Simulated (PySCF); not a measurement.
CH₉NSi₃.
SMILES with atom numbers: `[SiH3:1][Si@H:2]1[CH2:3][NH:4][SiH2:5]1` (hydrogens: H6, H7, H8 on Si1; H9 on Si2; H10, H11 on C3; H12 on N4; H13, H14 on Si5)

Computed by this run: PySCF 2.14.0, PBE0-D3(BJ)/def2-SVP geometry optimisation, gas phase; density fitting, grid level 1; the optimiser is geomeTRIC in internal coordinates, started from a GFN2-xTB structure with every atom displaced at random (about 0.01 Å).

Step 0: E = -26283.8023 eV
```
atom  x, y, z in Å  |  force x, y, z in eV/Å
Si1     2.3752    0.5980    0.8442   -0.499   1.113  -0.451
Si2     0.5308   -0.1896   -0.3370   -0.204  -0.413   0.475
C3     -0.7206   -1.2075    0.7426    1.127  -0.013   1.024
N4     -1.8377   -0.3761    0.5069   -2.475  -0.265   0.670
Si5    -1.5328    0.8610   -0.6292   -0.038   0.637   0.069
H6      2.9115   -0.2862    1.8382    0.303  -0.987   0.767
H7      3.4574    0.9359   -0.0837    0.453   0.060  -0.462
H8      2.0659    1.8720    1.5509   -0.180   0.111   0.085
H9      0.9638   -1.0577   -1.4287    0.358  -0.260  -0.665
H10    -0.8618   -2.2393    0.4285    0.106  -0.632  -0.365
H11    -0.4713   -1.2510    1.8294    0.225  -0.026  -0.233
H12    -2.7358   -0.6607    0.9357    0.652   0.338  -0.383
H13    -2.3377    0.7815   -1.8738    0.050   0.008  -0.427
H14    -1.8139    2.2048   -0.0517    0.122   0.330  -0.105
```

Q: Estimate the geometry and energy of step 1. (The exact step hangs on the optimiser's Hessian estimate; all steps are aligned on step 0, rigid shifts and turns removed.)

A: E = -26284.0680 eV, largest force 0.242 eV/Å
```
atom  x, y, z in Å  |  force x, y, z in eV/Å
Si1     2.3308    0.6663    0.8040   -0.030  -0.050   0.088
Si2     0.5195   -0.2788   -0.3423   -0.002  -0.131  -0.054
C3     -0.7250   -1.2542    0.7795   -0.191   0.147  -0.022
N4     -1.8946   -0.4007    0.5459    0.125  -0.163   0.027
Si5    -1.5057    0.8737   -0.5704    0.076   0.025  -0.104
H6      2.8286   -0.3239    1.8184    0.020   0.077  -0.063
H7      3.4481    1.0213   -0.1226    0.012  -0.022  -0.027
H8      1.9127    1.9097    1.5206   -0.023  -0.007   0.033
H9      1.0097   -1.1169   -1.4887   -0.022   0.097   0.025
H10    -0.8588   -2.3005    0.4414   -0.004   0.053  -0.029
H11    -0.4256   -1.2923    1.8416    0.049   0.003   0.063
H12    -2.7750   -0.6479    0.9823   -0.022  -0.014   0.038
H13    -2.2223    0.8564   -1.8897   -0.010  -0.015   0.007
H14    -1.6496    2.2726   -0.0478    0.023   0.000   0.017
```

The energy changes by -0.2657 eV. The first-order estimate −F·Δx gives -0.5468 eV and the mean of the old and new forces, exact on a quadratic surface, -0.2666 eV. The step makes an angle of 69° with the force vector and moves no atom by more than 0.178 Å.

The cost below is that of the whole optimisation. Time: 89 s wall; peak memory 0.59 GiB. Hardware: an Arm Neoverse V1 with one thread, shared host.
